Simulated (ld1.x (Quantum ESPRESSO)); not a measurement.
## What the settings do to the PAW potential of Al (Z = 13)

Base potential:

- Element: Al
- Generator: ld1.x (Quantum ESPRESSO) 7.5
- Type: PAW
- Functional: PBE
- Relativity: scalar-relativistic
- Frozen core: [Ne]
- Valence charge: 3
- Reference configuration: 3s1 3p0 (charge +2)
- Partial waves: 3s (bound): rcut 1.75, rcutus 2.35 bohr; 3s channel at 3.4 Ry: rcut 1.75, rcutus 2.35 bohr; 3p (bound, empty): rcut 1.90, rcutus 2.45 bohr; 3p channel at 1.35 Ry: rcut 1.90, rcutus 2.45 bohr; 3d channel at 0.05 Ry: rc 2.20 bohr
- Local potential: the d channel
- Core correction: a·sin(br)/r model core, default radius (ld1.x builds one for every PAW set, though the input has nlcc=.false.)
- Augmentation charge: PSQ, inside the norm-conserving radii

Cutoffs, loose and tight: the cutoffs (Ry, on a coarse ladder) from which the occupation-weighted sum of valence levels, in a spherical-Bessel basis at the reference potential, stays within 10 and 1 mRy of its value at 400 Ry. They do not see the model core or the augmentation charge, which bear on the density cutoff. Test errors are all-electron minus pseudo excitation energies from the reference, over the configurations 3s2 3p1; 3s2 3p0; 3s2 3p0.5; 3s0 3p3; 3s2 3p1.3; 3s1 3p1; 3s1 3p2. A dash means not determined; rows that change the core or the reference have their own tests.

```tsv
change	outcome	cutoff, loose	cutoff, tight	bound ghosts	largest test error (meV)
base	generated	6 Ry	6 Ry	none	test run stopped at test 1 of 7 (negative rho)
all radii but the core radius scaled by about 0.75 (s 1.76, p 1.82, d 1.64 bohr, rcut 1.30/1.42/1.64)	generated	8 Ry	12 Ry	none	-19
all radii but the core radius scaled by about 0.88 (s 2.08, p 2.16, d 1.94 bohr, rcut 1.54/1.68/1.94)	generated	6 Ry	8 Ry	none	test run stopped at test 1 of 7 (negative rho)
all radii but the core radius scaled by about 1.19 (s 2.80, p 2.90, d 2.62 bohr, rcut 2.08/2.26/2.62)	failed: new_paw_hamiltonian: negative rho	–	–	–	–
all radii but the core radius scaled by about 1.25 (s 2.94, p 3.06, d 2.76 bohr, rcut 2.20/2.38/2.76)	failed: new_paw_hamiltonian: negative rho	–	–	–	–
all radii but the core radius scaled by about 1.30 (s 3.04, p 3.18, d 2.86 bohr, rcut 2.26/2.46/2.86)	failed: new_paw_hamiltonian: negative rho	–	–	–	–
all radii but the core radius scaled by about 1.37 (s 3.22, p 3.36, d 3.00 bohr, rcut 2.40/2.60/3.00)	failed: new_paw_hamiltonian: negative rho	–	–	–	–
```

Question: What comes out with this change to the base: all radii but the core radius scaled by about 0.81 (s 1.92, p 2.00, d 1.78 bohr, rcut 1.42/1.54/1.78)?

Answer: outcome: generated; cutoff, loose: 8 Ry; cutoff, tight: 10 Ry; bound ghosts: none; largest test error (meV): -15.

Reading the sweep of the scale of all radii but the core radius (base = 1) (base included, trends over the rows without a ghost): The loose cutoff falls from 8 Ry at 0.75 to 6 Ry at 1. A larger radius leaves more room for a smooth pseudo-wave, so fewer plane waves are needed; a smaller one forces it to follow the all-electron wave where it bends sharply. The generation fails at 1.19, 1.25, 1.3, 1.37.

Time and hardware: 8 timed runs behind this (4 unconverged or failed) lasted 0.14 to 2.3 s of wall time each (median 0.54 s), on one thread (processor not recorded).
